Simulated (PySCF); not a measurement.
Sn(Vi)2(OEt)(NH2), C6H13NOSn, SMILES C=[CH][Sn]([NH2])([CH]=C)[O]CC, singlet, GFN2-xTB optimised geometry.

```
22

C     -1.90    -1.83    -2.56
C     -2.14    -1.63    -1.28
Sn    -1.04    -0.25     0.00
N     -1.59     1.75     0.00
C      1.13    -0.25     0.00
C      1.86     0.83     0.22
O     -1.76    -0.89     1.76
C     -1.47    -0.33     3.01
C     -2.38    -0.98     4.05
H     -2.49    -2.53    -3.14
H     -1.12    -1.33    -3.09
H     -2.94    -2.16    -0.77
H     -1.60     2.16    -0.92
H     -2.52     1.88     0.38
H      1.60    -1.21    -0.15
H      2.94     0.80     0.24
H      1.40     1.80     0.37
H     -0.42    -0.50     3.28
H     -1.64     0.76     3.01
H     -2.17    -0.57     5.04
H     -2.20    -2.05     4.06
H     -3.42    -0.80     3.80
```

Density from CAM-B3LYP/def2-SVP, def2 effective core potentials past Kr in PySCF 2.14.0 at that geometry. The core electrons that the potentials of Sn replace are not part of the density.

Minimum of the electron density along straight lines between bonded atoms, close to the bond critical point (lines longer than 1.1 times the sum of covalent radii, or with two minima, are not listed):

```csv
bond,length / Å,ρ at the minimum / e bohr⁻³,∇²ρ there / e bohr⁻⁵,position (fraction from the first atom)
C1–C2,1.317,0.350,-0.96,0.50
C2–Sn3,2.182,0.097,0.14,0.50
Sn3–N4,2.070,0.102,0.37,0.50
Sn3–C5,2.179,0.097,0.14,0.50
C5–C6,1.317,0.349,-0.96,0.50
Sn3–O7,2.008,0.100,0.53,0.51
O7–C8,1.397,0.264,-0.43,0.66
C8–C9,1.522,0.252,-0.61,0.50
C1–H10,1.081,0.282,-1.09,0.64
C1–H11,1.078,0.284,-1.10,0.64
C2–H12,1.080,0.281,-1.09,0.64
N4–H13,1.013,0.328,-1.49,0.76
N4–H14,1.014,0.327,-1.49,0.77
C5–H15,1.081,0.280,-1.06,0.64
C6–H16,1.082,0.281,-1.09,0.64
C6–H17,1.078,0.286,-1.13,0.65
C8–H18,1.098,0.280,-1.04,0.63
C8–H19,1.097,0.280,-1.05,0.63
C9–H20,1.087,0.276,-1.01,0.62
C9–H21,1.086,0.278,-1.03,0.63
C9–H22,1.086,0.277,-1.03,0.63
```
